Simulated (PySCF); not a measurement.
**The 38-electron isoelectronic series, spin-free X2C**

Calculated with PySCF 2.14 from differences of total energies of unrestricted determinants, without spin-orbit coupling. Each ion has its own even-tempered basis scaled to its charge (22s16p11d5f5g for the first); frozen: [Ar] 3d10. Ionisation energies in eV.

```tsv
ion	configuration	UHF	LDA	PBE	PBE0	r2SCAN	MP2 (outer shells)	NIST (with spin-orbit, Breit and QED)
Tc⁵⁺	[Kr] 4d2 (3F)	72.296	73.226	73.262	73.296	73.302	72.841	72 ± 2 (t)
Cs¹⁷⁺	[Kr] 4d2 (3F)	444.60	n/a	n/a	n/a	n/a	n/a	445 ± 3 (t)
Nd²²⁺	[Kr] 4d2 (3F)	675.43	n/a	n/a	n/a	n/a	675.65	678 ± 4 (t)
Yb³²⁺	[Kr] 4d2 (3F)	1268.7	1270.0	1270.2	1270.2	1270.2	1268.7	1275 ± 4 (t)
Re³⁷⁺	[Kr] 4d2 (3F)	1631.4	1632.7	1633.0	1633.0	1633.0	1631.3	1641 ± 4 (t)
Pb⁴⁴⁺	[Kr] 4d2 (3F)	2213.3	2214.7	2215.0	2215.0	2214.9	2213.1	2230 ± 4 (t)
At⁴⁷⁺	[Kr] 4d2 (3F)	2489.3	2490.6	2491.0	2491.0	2490.9	2489.0	2510 ± 4 (t)
Ra⁵⁰⁺	[Kr] 4d2 (3F)	2781.3	2782.7	2783.0	2783.0	2782.9	2781.0	2806 ± 4 (t)
Pa⁵³⁺	[Kr] 4d2 (3F)	3089.4	3090.8	3091.2	3091.2	3091.0	3089.1	3119 ± 5 (t)
Bk⁵⁹⁺	[Kr] 4d2 (3F)	3754.2	3755.6	3756.0	3756.0	3755.9	3753.9	3797 ± 7 (t)
Fm⁶²⁺	[Kr] 4d2 (3F)	4110.8	4112.2	4112.7	4112.7	4112.5	4110.5	4160 ± 15 (t)
Lr⁶⁵⁺	[Kr] 4d2 (3F)	4483.9	4485.2	4485.8	4485.8	4485.6	4483.5	4540 ± 30 (t)
Sg⁶⁸⁺	[Kr] 4d2 (3F)	4874.0	4875.3	4875.8	4875.8	4875.7	4873.6	4940 ± 50 (t)
Mt⁷¹⁺	[Kr] 4d2 (3F)	5280.1	5281.4	5282.0	5282.0	5281.8	5279.7	5360 ± 60 (t)
```

(1) Interpolate the row of Pu⁵⁶⁺.

Each ion has its own basis, so a series isn't perfectly smooth.

NIST values marked (s) are semi-empirical, (t) theoretical. Open shells are high-spin determinants of the terms that Hund's rules give.

Spin-orbit coupling of the open shells is absent from the calculated values and included in NIST's; it grows fast with Z.

Answers

(1) configuration [Kr] 4d2 (3F); UHF 3413.8; LDA 3415.2; PBE 3415.6; PBE0 3415.6; r2SCAN 3415.5; MP2 (outer shells) 3413.5; NIST (with spin-orbit, Breit and QED) 3449 ± 5 (t).
